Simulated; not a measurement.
`C[Si]1(C)CO1` → `CC(C)O[SiH]`  (isomerisation)

Program: an electronic-structure code. Geometries: PBE0-D4/def2-TZVP. ΔE: electronic, gas phase. CCSD(T)/CBS adds triple-zeta CCSD(T) − MP2 to the extrapolated MP2 energy (def2 sets, frozen cores). Functionals use def2-TZVPP. One conformer a species, not always the lowest.

Is it downhill or uphill in electronic energy at CCSD(T)/CBS, and by how much? (An estimate is asked.)

The calculation gave: Uphill: ΔE = +16.4 kcal/mol.

What do these levels give: PBE-D4, BLYP-D4, BHLYP-D4, PBE-QIDH, PBE, r2SCAN0, CAM-B3LYP, CCSD(T)/def2-SVP, HF/def2-TZVPP, CCSD/def2-TZVPP, HF/CBS(def2), MP2/CBS(def2)? (An estimate is asked.)

The calculation gave: PBE-D4 18.8, BLYP-D4 14.1, BHLYP-D4 14.6, PBE-QIDH 19.7, PBE 19.2, r2SCAN0 21.4, CAM-B3LYP 15.4, CCSD(T)/def2-SVP 2.9, HF/def2-TZVPP 11.3, CCSD/def2-TZVPP 14.2, HF/CBS(def2) 11.5, MP2/CBS(def2) 20.6 kcal/mol.

What do rigid-rotor, harmonic-oscillator terms from PBE0-D4/def2-TZVP frequencies (298.15 K, 1 bar) make of the CCSD(T)/CBS value? (Estimate.)

The program gave: ΔZPE = +0.8 kcal/mol, ΔH = +17.0 kcal/mol, ΔS = -4 J/(mol·K), ΔG = +17.3 kcal/mol.

Largest T1 diagnostic among the species: 0.014.

From r2SCAN to r2SCAN0 (25 % exact exchange), in def2-TZVPP and without D4, ΔE moves by −0.9 kcal/mol. Leaving LDA and LC-ωPBE aside and taking each functional with its dispersion term where it has one, the values, not all of them listed here, spread over 8.2 kcal/mol, from BLYP-D4 to r2SCAN-D4. LDA lies −1.6 kcal/mol from PBE without D4. At CCSD(T), def2-SVP lies −13.5 kcal/mol from the extrapolated value and def2-TZVPP −1.5 kcal/mol.

Wall times of runs on species here (13 atoms): BLYP-D4/def2-TZVPP single point (2 runs), 2.4 to 3.6 s each; PBE0-D4/def2-TZVPP single point (2 runs), 3.3 to 5.5 s each; CCSD(T)/def2-SVP single point (2 runs), 6.5 to 11 s each; CCSD(T)/def2-TZVPP single point (2 runs), 3.4 to 5.8 min each. They ran on 4 threads of Arm Neoverse N1 or Arm Neoverse V1. The hosts were shared, so the times are rough. The program was a development build.
